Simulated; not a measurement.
```yaml
crystal:
  periodic: [false, false, false]
  atoms:
    - {symbol: B, position_ang: [-0.244710, 1.880153, 0.867526]}
    - {symbol: O, position_ang: [0.490345, 1.073585, 0.089289]}
    - {symbol: C, position_ang: [0.601148, -0.324629, 0.334278]}
    - {symbol: Si, position_ang: [-0.210809, -1.303870, -1.067747]}
    - {symbol: H, position_ang: [-0.283711, 3.035553, 0.560879]}
    - {symbol: H, position_ang: [-0.824690, 1.434380, 1.822939]}
    - {symbol: H, position_ang: [1.665156, -0.572758, 0.395733]}
    - {symbol: H, position_ang: [0.144115, -0.583737, 1.296758]}
    - {symbol: H, position_ang: [-1.656550, -0.966916, -1.130546]}
    - {symbol: H, position_ang: [0.432874, -0.973665, -2.363861]}
    - {symbol: H, position_ang: [-0.047865, -2.755096, -0.784547]}
basis:
  gaussian: {orbitals: cc-pVTZ}
magnetization: {spin_polarized: true, initial_magnetization: 0}
hamiltonian: {xc: {name: B2PLYP}, dispersion: d4}
output: {forces: true}
```

```sh
$ dft run in.yaml --threads 2 --pin off --events-out ev --progress --plain --max-ram 4352MiB
```

Problem. How does the program answer? (Best estimate.)

Solution. The calculation gave: The input was rejected before any iteration.
```
Error: invalid value for `hamiltonian.dispersion`: no damping is tabulated for this functional; type it, or the functional that lends it
```
